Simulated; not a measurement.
Results of a calculation; reference values are marked as such.
Ga IV, 28 electrons, occupied as [Ar] 3d10.

Level of theory: Dirac Kohn-Sham, revPBE, spin-unpolarised, spherical densities, point nucleus (a radial shooting solver on a logarithmic mesh with Libxc functionals).

Energy parts (eV):
total: -52846.047
kinetic: 53896.885
electron-nucleus: -126569.310
Hartree: 21866.476
exchange-correlation: -2040.098

Orbitals (lengths in bohr, moments of r in powers of bohr):
| orbital | occ. | eigenvalue (eV) | <1/r> | <r> | small-component weight |
|---|---|---|---|---|---|
| 1s1/2 | 2 | -10261.86 | 31.31 | 0.04859 | 1.26e-02 |
| 2s1/2 | 2 | -1295.295 | 6.886 | 0.2175 | 2.41e-03 |
| 2p1/2 | 2 | -1150.288 | 6.844 | 0.1883 | 2.40e-03 |
| 2p3/2 | 4 | -1122.629 | 6.669 | 0.1918 | 2.36e-03 |
| 3s1/2 | 2 | -181.7050 | 2.191 | 0.6517 | 5.44e-04 |
| 3p1/2 | 2 | -134.8294 | 2.061 | 0.6715 | 4.94e-04 |
| 3p3/2 | 4 | -131.2113 | 2.019 | 0.6821 | 4.82e-04 |
| 3d3/2 | 4 | -52.6397 | 1.678 | 0.7837 | 3.53e-04 |
| 3d5/2 | 6 | -52.1689 | 1.667 | 0.7890 | 3.50e-04 |

The highest occupied level is 3d5/2 at -52.169 eV. For comparison, the ionisation energy in NIST's Atomic Spectra Database is 63.24 eV (measured). In exact Kohn-Sham theory the highest level is minus the ionisation energy, but local and semilocal functionals leave it too shallow, through self-interaction and a potential that decays too fast; potentials with the right tail come closer.

The run behind this took 0.13 s of wall time on one thread (processor not recorded).
